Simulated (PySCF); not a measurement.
²⁹Si chemical shifts

PySCF calculation with shieldings: GIAO PBE0/pcSseg-1 and structure optimised with GFN2-xTB; non-relativistic Hamiltonian, gas phase, one conformer, rapidly exchanging positions averaged.

Shieldings were converted by a linear fit to measured shifts: ²⁹Si: δ = 279.94 − 0.822σ (rms 8.9 ppm, 72 shifts, 25.8 ppm with the 6 outliers that the fit left out vs TMS, solution or neat liquid). A few per cent of atoms miss by over 2 rms, more outside the fitted compound classes.

Give the ²⁹Si shifts of `C#C[Si@]1(C)C[C@H](F)C1`, `C=C(C=O)[SiH2]F`, `OCCC1=C(CF)[SiH2][SiH2]1`, `Sc1cccc2c1C=C[SiH2]2`, `CCCC[Si@H]([SiH3])[SiH2]C`, `CC(C)(C[SiH3])C[SiH2][SiH3]`, `CC(C)[SiH2]CC[SiH2][SiH3]`.

Results:


```tsv
compound	environment	δ (ppm)
C#C[Si@]1(C)C[C@H](F)C1	silicon bonded to 4 C, in a 4-membered ring	-36.4
C=C(C=O)[SiH2]F	silicon bonded to C, F, 2 H	-12.5
[OH:1][CH2:2][CH2:3][C:4]1=[C:5]([CH2:6][F:7])[SiH2:8][SiH2:9]1	Si8: silicon bonded to C, Si, 2 H, in a 4-membered ring	-64.7
[OH:1][CH2:2][CH2:3][C:4]1=[C:5]([CH2:6][F:7])[SiH2:8][SiH2:9]1	Si9: silicon bonded to C, Si, 2 H, in a 4-membered ring	-66.9
Sc1cccc2c1C=C[SiH2]2	silicon bonded to 2 C, 2 H, in a 5-membered ring	-42.4
[CH3:1][CH2:2][CH2:3][CH2:4][Si@H:5]([SiH3:6])[SiH2:7][CH3:8]	Si7: silicon bonded to C, Si, 2 H	-69.5
[CH3:1][CH2:2][CH2:3][CH2:4][Si@H:5]([SiH3:6])[SiH2:7][CH3:8]	Si5: silicon bonded to C, 2 Si, H	-71.3
[CH3:1][CH2:2][CH2:3][CH2:4][Si@H:5]([SiH3:6])[SiH2:7][CH3:8]	Si6: silicon bonded to Si, 3 H	-103.7
[CH3:1][C:2]([CH3:3])([CH2:4][SiH3:5])[CH2:6][SiH2:7][SiH3:8]	Si5: silicon bonded to C, 3 H	-75.1
[CH3:1][C:2]([CH3:3])([CH2:4][SiH3:5])[CH2:6][SiH2:7][SiH3:8]	Si7: silicon bonded to C, Si, 2 H	-79.1
[CH3:1][C:2]([CH3:3])([CH2:4][SiH3:5])[CH2:6][SiH2:7][SiH3:8]	Si8: silicon bonded to Si, 3 H	-104.7
[CH3:1][CH:2]([CH3:3])[SiH2:4][CH2:5][CH2:6][SiH2:7][SiH3:8]	Si4: silicon bonded to 2 C, 2 H	-26.5
[CH3:1][CH:2]([CH3:3])[SiH2:4][CH2:5][CH2:6][SiH2:7][SiH3:8]	Si7: silicon bonded to C, Si, 2 H	-65.8
[CH3:1][CH:2]([CH3:3])[SiH2:4][CH2:5][CH2:6][SiH2:7][SiH3:8]	Si8: silicon bonded to Si, 3 H	-106.7
```

Cost: 7 timed runs behind this (PBE0/pcSseg-1 NMR shielding; inputs of 11 to 26 atoms) needed 52 s to 3.5 min of wall time each (median 84 s), on one thread of various Arm Neoverse and Intel Xeon processors. The hosts were shared, so the times are rough.
